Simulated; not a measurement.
All-electron atom: the berkelium ion Bk4+ in [Rn] 5f7 (the NIST ground configuration). Method: scalar-relativistic Kohn-Sham, PBE, spin-polarised, spherical densities, point nucleus; open shells are filled with parallel spins first (spin-orbit coupling, left out, can overturn this in heavy ions); computed with a radial shooting solver on a logarithmic mesh with Libxc functionals. Some entries of the table are withheld. Estimate them.

orbital  occ.  eigenvalue (eV)  <1/r> (bohr^-1)
1s down     1        -132418.1            136.2
1s up       1        -132418.1            136.2
2s up       1        -25309.75            32.08
2s down     1        -25309.73            32.08
2p up       3        -20585.32            25.86
2p down     3        -20585.29            25.86
3s up       1        -6532.257            11.75
3s down     1        -6531.313            11.75
3p up       3        -5238.553            10.02
3p down     3        -5237.552            10.02
3d up       5        -4214.827            9.235
3d down     5        -4214.042            9.236
4s up       1        -1749.205            5.142
4s down     1        -1748.604            5.140
4p up       3        -1327.955            4.448
4p down     3        -1327.462            4.448
4d up       5        -938.4335            4.016
4d down     5        -937.8819            4.016
4f up       7        -537.2582            3.678
4f down     7        -536.3609            3.678
5s up       1        -433.6883            2.356
5s down     1        -430.7483            2.365
5p up       3        -300.5106            2.012
5p down     3        -296.6966            2.022
5d up       5        -169.4131            1.689
5d down     5        -164.8975            1.697
6s up       1              (1)            1.030
6s down     1              (2)            1.016
6p up       3              (3)           0.8271
6p down     3              (4)           0.8087
5f up       7              (5)            1.185
5f down     0              (6)            1.169

Answer. 
(1) 6s up eigenvalue (eV): -99.1305
(2) 6s down eigenvalue (eV): -95.0959
(3) 6p up eigenvalue (eV): -65.5479
(4) 6p down eigenvalue (eV): -62.6326
(5) 5f up eigenvalue (eV): -49.3153
(6) 5f down eigenvalue (eV): -44.8378

Time and hardware: the calculation behind this took 0.59 s of wall time on one thread (processor not recorded).
